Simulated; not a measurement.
All-electron atom: Sg13+ in [Rn] 5f7.

Method: scalar-relativistic Kohn-Sham, OLYP, spin-unpolarised, spherical densities, point nucleus; computed with a radial shooting solver on a logarithmic mesh with Libxc functionals.

Energy parts (hartree):
| part | energy |
|---|---|
| total | -40492.6197 |
| kinetic | 51871.9978 |
| electron-nucleus | -105510.4665 |
| Hartree | 13762.2088 |
| exchange-correlation | -616.3598 |

Orbitals (lengths in bohr, moments of r in powers of bohr; r(max) is where P^2 peaks):
orbital,occ.,eigenvalue (hartree),r(max)
1s,2,-6128.997,0.006025
2s,2,-1223.303,0.03796
2p,6,-950.9250,0.03433
3s,2,-329.7929,0.1090
3p,6,-256.5837,0.1161
3d,10,-207.8297,0.09575
4s,2,-98.06770,0.2416
4p,6,-74.33446,0.2666
4d,10,-55.74298,0.2689
4f,14,-37.71737,0.2276
5s,2,-30.96178,0.4845
5p,6,-23.09131,0.5481
5d,10,-16.35305,0.6021
5f,7,-9.97220,0.6686
6s,2,-11.60035,0.9451
6p,6,-9.12827,1.098
6d,0,-6.88737,1.284
6f,0,-4.86327,1.635
7s,0,-5.96232,1.770
7p,0,-5.04684,2.050

The highest occupied level is 6p at -248.39 eV. For comparison, the ionisation energy in NIST's Atomic Spectra Database is 285 eV (theoretical). In exact Kohn-Sham theory the highest level is minus the ionisation energy, but local and semilocal functionals leave it too shallow, through self-interaction and a potential that decays too fast; potentials with the right tail come closer. The density falls to 0.001 e/bohr^3 at r = 2.36 bohr.

Beside tabulated values, note that spin-unpolarised runs miss the spin-polarisation part of the exchange energy of open shells, and scalar-relativistic runs lack spin-orbit coupling.

Timing: the calculation behind this needed 0.27 s (wall time) on one thread of Arm Neoverse N1. The host was shared with other jobs, which can slow a run.
